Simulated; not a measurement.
Program: an electronic-structure code.

Input:

```yaml
crystal:
  periodic: [false, false, false]
  atoms:
    - { symbol: Li, position_ang: [0.026907, -0.287791, -3.192841] }
    - { symbol: C, position_ang: [0.537451, -0.170614, 1.51427] }
    - { symbol: C, position_ang: [-0.558632, 0.356805, 0.550032] }
    - { symbol: C, position_ang: [-0.24479, 0.049371, -1.021041] }
    - { symbol: O, position_ang: [-1.598168, 0.96197, 0.855153] }
    - { symbol: H, position_ang: [0.662552, -1.259438, 1.387965] }
    - { symbol: H, position_ang: [1.499988, 0.323504, 1.296795] }
    - { symbol: H, position_ang: [0.240345, 0.047677, 2.552058] }
    - { symbol: H, position_ang: [-0.197646, -1.060156, -1.117276] }
    - { symbol: H, position_ang: [-1.099354, 0.501017, -1.578744] }
    - { symbol: H, position_ang: [0.731447, 0.537656, -1.246271] }
total_charge: 1
basis:
  gaussian: { orbitals: STO-3G }
hamiltonian:
  xc: b3lyp
md:
  timestep: 0.5
  n_steps: 25
  ensemble: nvt_langevin
  temperature: 300.0
  initial_velocities: maxwell_boltzmann
  seed: 337408
  temperature_schedule: [{ n_steps: 500, end_temperature: 100.0 }]
scf:
  lower_state_search: "off"
```

Command:

```bash
$ dft run input.yaml --threads 1 --pin off --max-ram 2048MiB --backend cpu --events-out ev --progress --plain --runs-dir out
```

What does the program answer?

The input was rejected before any iteration.

```
Error: invalid value for `md.temperature_schedule`: takes 500 steps (the sum of its n_steps), more than the run's md.n_steps: 25 — raise that, or shorten the schedule
```

Cost: the B3LYP/STO-3G dynamics run behind this (11 atoms in its input) lasted 0.05 s of wall time on one thread of Intel Xeon at 2.7 GHz. The host was shared, and the program was a development build.
